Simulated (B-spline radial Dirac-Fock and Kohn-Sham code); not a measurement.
**Muonic X-ray lines of ⁶⁵Cu**

Nucleus: ⁶⁵Cu, Fermi distribution (skin thickness 2.3 fm), rms radius 3.9022 fm (measured, Angeli and Marinova 2013).

These are calculated numbers from a radial finite-basis atomic code; the model is the Dirac equation of a negative muon with reduced mass in the field of a spherical finite nucleus, with the Uehling potential to all orders; nuclear polarisation, deformation, hyperfine structure, self-energy, higher-order vacuum polarisation, relativistic recoil and electron screening are left out.

```
    transition  energy (keV)  point nucleus, no QED (keV)
 2p3/2 → 1s1/2          1512                         1797
 2p1/2 → 1s1/2          1506                         1790
 3p3/2 → 1s1/2          1843                         2125
 3d5/2 → 2p3/2         330.9                        329.4
 3d3/2 → 2p1/2         336.5                        335.5
 4f7/2 → 3d5/2         115.4                        115.0
 4f5/2 → 3d3/2         116.0                        115.6
 5g9/2 → 4f7/2         53.31                        53.20
6h11/2 → 5g9/2         28.92                        28.89
```

The 2p fine-structure splitting is 6.314 keV, and 2s lies 38.87 keV above 2p1/2.
